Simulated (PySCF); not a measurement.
## Ions at one geometry of [Tl(ox)]+

PySCF 2.14.0, RKS PBE0, Tl def2-SVP with ECP60, O def2-SVP, C def2-SVP; non-relativistic Hamiltonian with scalar-relativistic core potentials where named; density fitting; no spin-orbit coupling; singlets restricted, open shells unrestricted. The geometry is relaxed for charge +1, singlet, vacuum:

```xyz
7

Tl    0.0000    0.0000   -0.6661
O     2.0255    0.0000    1.2357
O    -2.0255    0.0000    1.2357
C     2.8994    0.0000    2.0156
C    -2.8994    0.0000    2.0156
O     3.7547    0.0000    2.7806
O    -3.7547    0.0000    2.7806
```

Energies count from the relaxed state; an electron taken off or put on is at rest in vacuum. Charges and spins are Mulliken's.

```
                     state  energy (eV)  spin squared  charge on Tl1 (e)  spin on Tl1 (e)  dipole about the centre of mass (D)
charge +1, singlet, vacuum         0.00          0.00               0.86             0.00                                 0.86
 charge 0, doublet, vacuum        -4.70          0.75              -0.09             0.99                                 1.51
```

Question: What does the state charge +2, doublet, vacuum give?

Answer: energy (eV) 16.67, spin squared 0.77, charge on Tl1 (e) 0.92, spin on Tl1 (e) 0.00, dipole about the centre of mass (D) 7.17.

With an electron taken off (doublet) the charges change, summed by element, by Tl +0.06 e, O +0.75 e, C +0.20 e. The vertical ionisation energy is 16.67 eV, against −ε(HOMO) = 14.67 eV of the relaxed state. The level lies 2.0 eV too high, as is usual for semilocal functionals and global hybrids, which keep a self-interaction error.

With an electron put on (doublet) the charges change, summed by element, by Tl -0.95 e, O +0.02 e, C -0.07 e. The vertical electron affinity is 4.70 eV, against −ε(LUMO) = 6.47 eV of the relaxed state.

Open shells may have lower solutions than those found.

On relaxing from the template, bonds within or between ligands changed, so the formula names the start rather than the bonding at the end.

Time and hardware: 4 timed runs behind this (inputs of 7 atoms) took 3.7 s to 3.6 min of wall time each, on 2 threads of Arm Neoverse V1. The hosts were shared with other jobs, which can slow a run.
